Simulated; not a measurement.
Kinetic energies: the exact non-interacting value of the Kohn-Sham orbitals and orbital-free approximations, in hartree. Species: Cr+ [Ar] 3d5; Rn [Rn]; Ca [Ar] 4s2; Pu66+ [Ar] 3d10. Calculated with a radial shooting solver on a logarithmic mesh with Libxc functionals: non-relativistic Kohn-Sham, exchange-only B88, spin-polarised, spherical densities, point nucleus. Every spin shell is full or empty, so the densities are truly spherical. Functionals are evaluated on that one density, not self-consistently.

functional        Cr+       Rn       Ca    Pu66+
exact         1043.23  21866.8  676.753  23145.0
Thomas-Fermi   973.19    20884   629.72    22053
TF + vW        1530.4    28437   1013.1    31258
TF + vW/9      1035.1    21723   672.32    23076
TF + vW/5      1084.6    22395   706.39    23894
APBEK          1044.0    21880   678.08    23243
revAPBEK       1046.9    21909   680.20    23283
Thakkar        1039.2    21695   675.32    23072
Pearson        1028.9    21692   667.20    23000
LKT            1312.8    25254   865.58    27504
PG1            1258.4    24506   828.36    26610
Ernzerhof      1040.0    21767   675.83    23158

Cost: 4 timed runs behind this took 0.19 to 0.41 s of wall time each, on one thread (processor not recorded).
